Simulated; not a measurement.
C$_{3}$H$_{9}$ClGe, charge +2, triplet, geometry from GFN2-xTB of the parent state (a state made from the parent by changing its charge; the spin is typed, not shown lowest); B3LYP/cc-pVDZ.

Input for the program:
Input:
```yaml
crystal:
  periodic: [false, false, false]
  atoms:
    - {symbol: C, position_ang: [-0.79832836, 1.63350543, -1.14258380]}
    - {symbol: Ge, position_ang: [-0.07027058, 0.02770126, -0.23231321]}
    - {symbol: C, position_ang: [1.63686824, -0.80349619, -1.04529117]}
    - {symbol: C, position_ang: [-1.24063450, -1.67354742, -0.27864399]}
    - {symbol: Cl, position_ang: [0.35549585, 0.40607379, 1.79514818]}
    - {symbol: H, position_ang: [-1.01299556, 1.42270273, -2.18754246]}
    - {symbol: H, position_ang: [-1.71450687, 1.95290625, -0.64724483]}
    - {symbol: H, position_ang: [-0.07725723, 2.44795046, -1.08345391]}
    - {symbol: H, position_ang: [1.96700529, -1.62399928, -0.41633254]}
    - {symbol: H, position_ang: [1.40104496, -1.13936210, -2.04979491]}
    - {symbol: H, position_ang: [2.36268877, 0.00504959, -1.05426793]}
    - {symbol: H, position_ang: [-1.35645007, -1.97312739, -1.31512114]}
    - {symbol: H, position_ang: [-2.18838683, -1.37102865, 0.15826585]}
    - {symbol: H, position_ang: [-0.76334571, -2.44955723, 0.31110930]}
basis:
  gaussian:
    orbitals: cc-pVDZ
hamiltonian:
  xc: b3lyp
total_charge: 2
magnetization: {spin_polarized: true, initial_magnetization: 2}
```

What does the program print? Leave out banner, timings and long lists.


```
Functional definition: B3LYP
1301 factors; integrals over basis functions are off by at most 1.3e-3 eV
mean field evaluation 1: about -72242.2861 eV, gradient 7.6e1 eV
mean field evaluation 2: about -72177.8853 eV, gradient 1.2e2 eV
mean field evaluation 4: about -72274.7752 eV, gradient 1.7e1 eV
mean field evaluation 8: about -72276.8458 eV, gradient 6.8e-1 eV
mean field evaluation 16: about -72277.0131 eV, gradient 4.2e-3 eV
mean field evaluation 32: about -72275.9263 eV, gradient 4.8e0 eV
mean field -72277.01306780 eV, -2656.1312391226 hartree, gradient 3.6e-5 eV, S^2 2.010756; 3 other end points of the search recorded, 0 dependent functions left out
reference -72277.01332785 eV, -2656.1312486794 hartree; 38, 36 occupied and 94, 96 virtual orbitals, 1301 factors
Total energy: -72277.01332785 eV, -2656.1312486794 hartree
```
